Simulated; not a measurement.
Polarisability of the neodymium ion Nd6+, [Kr] 4d10 4f2 5s2 5p4, at imaginary frequency. Calculated with a radial shooting solver on a logarithmic mesh with Libxc functionals: scalar-relativistic Kohn-Sham, LDA (Slater exchange, Perdew-Wang correlation), spin-unpolarised, spherical densities, finite nucleus; Fermi nuclear charge, rms radius 4.9123 fm. Response by self-consistent Sternheimer equations with the Hartree and adiabatic LDA kernel, the relativistic mass of each level held fixed and spin-orbit coupling left out.

| w (hartree) | alpha1(iw) (bohr^3) |
|---|---|
| 0.00266 | 3.680 |
| 0.0143 | 3.679 |
| 0.0360 | 3.677 |
| 0.0697 | 3.670 |
| 0.118 | 3.651 |
| 0.186 | 3.610 |
| 0.280 | 3.526 |
| 0.413 | 3.364 |
| 0.605 | 3.075 |
| 0.892 | 2.609 |
| 1.35 | 1.971 |
| 2.12 | 1.279 |
| 3.59 | 0.6959 |
| 6.94 | 0.2912 |
| 17.5 | 0.07042 |

Static values: alpha1 = 3.680 bohr^3 (0.5453 angstrom^3; uncoupled 6.313). C6 = 15.54, triple-dipole C9 = 40.43 atomic units. One-pole (London) frequency 4 C6 / (3 alpha1^2) = 1.530 hartree, against 3.007 for minus the highest occupied eigenvalue.

Cost: the calculation behind this took 0.58 s on one thread (processor not recorded).
